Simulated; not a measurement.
Reactions of `BN[SiH](O)F`.

Gas-phase electronic energies from the program, PBE0-D4/def2-TZVP geometries. CCSD(T)/CBS is the MP2 limit (def2-TZVPP, def2-QZVPP) plus CCSD(T) − MP2 in def2-TZVPP, frozen cores. This one scheme is used for every species, atoms too. For atomizations the MP2-based limit and the directly extrapolated one differ by several kJ/mol either way, and by 10 to 25 for some Ge, Se and Sn compounds, so smaller differences from it don't rank the levels. Functionals use def2-TZVPP. No spin–orbit coupling; open shells (•) take unrestricted orbitals. Spin–orbit coupling would lower the free atoms: a little for B, F, O, Si. Bonds to Br are less sure, by a few kJ/mol each and by 10 to 20 or more in all where they break to atoms, as the def2 sets lack core-valence functions. Scalar relativity is left out up to krypton. One conformer a species, not always the lowest.

```
                                                                 reaction  r2SCAN-D4 (kJ/mol)  ωB97M-V (kJ/mol)  CCSD(T)/CBS(def2) (kJ/mol)
                                           `BN[SiH](O)F` → `NB(O)[SiH2]F`                  80                88                          90
`BN[SiH](O)F` + `C[SiH2]N(C)[SiH3]` → `BN(C)[SiH2]C` + `O[SiH](F)N[SiH3]`                 -12               -12                         -13
                      `BN[SiH](O)F` + `OB1CO1` → `BOB1CO1` + `N[SiH](O)F`                  20                19                          17
                                    `BN[SiH](O)F` → `B[NH]`• + `O[SiH]F`•                 477               521                         527
                                           `BN[SiH](O)F` → `NB(F)O[SiH3]`                 -36               -32                         -26
                                          `BN[SiH](O)F` → `BN` + `O[Si]F`                 211               188                         203
                                   `BN[SiH](O)F` + H₂ → `BN[SiH2]F` + H₂O                 106               101                          98
                            `BN[SiH](O)F` + `CCN` → `BNCC` + `N[SiH](O)F`                 -25               -23                         -23
                           `BN[SiH](O)F` → B• + F• + 5 H• + N• + O• + Si•                3888              3908                        3896
                     `BN[SiH](O)F` + `CCCCBr` → `BN[Si](C)(O)F` + `CCCBr`                 -58               -56                         -52
```

Largest T1 diagnostic: 0.030, for `B[NH]`•, so its coupled-cluster energy is less sure.

Wall-clock times of runs on species here (2 to 16 atoms): PBE0-D4/def2-TZVPP single point (21 runs), 0.05 to 4.6 s each on 2 to 4 threads, plus one NVIDIA H100 GPU for 3 of the runs; B97M-V/def2-TZVPP single point (18 runs), 0.15 to 12 s each on 2 to 4 threads, plus one NVIDIA H100 GPU for 2 of the runs; MP2/def2-QZVPP single point (16 runs), 3.4 to 32 s each on 2 to 4 threads, plus one NVIDIA H100 GPU for 3 of the runs; PBE0-D4/def2-TZVP vibrational analysis (18 runs), 0.15 s to 3.4 min each on 2 to 4 threads, plus one NVIDIA H100 GPU for 2 of the runs. They ran on various AMD EPYC, Arm Neoverse and Intel Xeon processors (where recorded). Some hosts and some GPUs were shared, so the times are rough. The program was a development build.
